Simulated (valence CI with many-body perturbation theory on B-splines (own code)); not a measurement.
Values are calculated unless marked as measured or tabulated.
Level structure of Bh66+

Method: valence CI with perturbative core correlation (CI+MBPT): five valence electrons over a frozen Dirac-Fock core [Kr], a basis of 7 s, 7 p, 8 d, 6 f, 4 g, 1 h functions for each j, with the one-electron correlation potential Σ1 (screened to all orders), the two-electron term Σ2, the three-electron term Σ3, Breit, model QED; selected single and double excitations, second order for the rest (own B-spline code, finite nucleus).

No measured spectrum was set against this ion. As an estimate, large intervals hold to a few tenths of a per cent, small ones and those within an open d or f shell to about a per cent. The list stops below the first excitations out of the core. Only levels of the ground parity were solved; by the run's estimate the other parity begins above the list, which can be wrong where configurations are misplaced.

Levels 1 to 10 of 10, with energies above the lowest level, (4d3/2^4 4d5/2) J=5/2. "Leading %" is the weight of the configuration and term that name the level; weights of strongly mixed levels are sums over their largest components and can fall short. In the jj column 3d3/2^4 stands for four electrons in 3d with j = 3/2.

```
No.  Configuration  Term     J  E (cm⁻¹)  Leading %               Leading jj  Second component
  1            4d5    2D   5/2         0         28     4d3/2^4 4d5/2 (99 %)       21 % 4d5 4P
  2            4d5    6S   5/2    932780         28   4d3/2^3 4d5/2^2 (99 %)       25 % 4d5 4P
  3            4d5    4G   7/2    991130         28  4d3/2^3 4d5/2^2 (100 %)       26 % 4d5 2F
  4            4d5    4D   3/2   1001700         37  4d3/2^3 4d5/2^2 (100 %)       25 % 4d5 4P
  5            4d5    2H  11/2   1002300         48  4d3/2^3 4d5/2^2 (100 %)       27 % 4d5 4G
  6            4d5    2G   9/2   1030800         38   4d3/2^3 4d5/2^2 (99 %)       23 % 4d5 4F
  7            4d5    2D   5/2   1052400         43   4d3/2^3 4d5/2^2 (99 %)       22 % 4d5 2F
  8            4d5    2F   7/2   1072300         40   4d3/2^3 4d5/2^2 (99 %)       39 % 4d5 2G
  9            4d5    2S   1/2   1080100         38   4d3/2^3 4d5/2^2 (99 %)       30 % 4d5 4P
 10            4d5    2D   3/2   1175700         68   4d3/2^3 4d5/2^2 (99 %)       15 % 4d5 4F
```

The ionisation energy to 4d4 3P_0 of the next ion comes out as 4665.9 eV (NIST: 4660 ± 40 eV (theoretical)). All 10 levels together are meant to be complete up to 1905400 cm⁻¹.

Timing: the run behind this took 2.6 min on one thread of Arm Neoverse V1. The host was shared, so the time is rough.
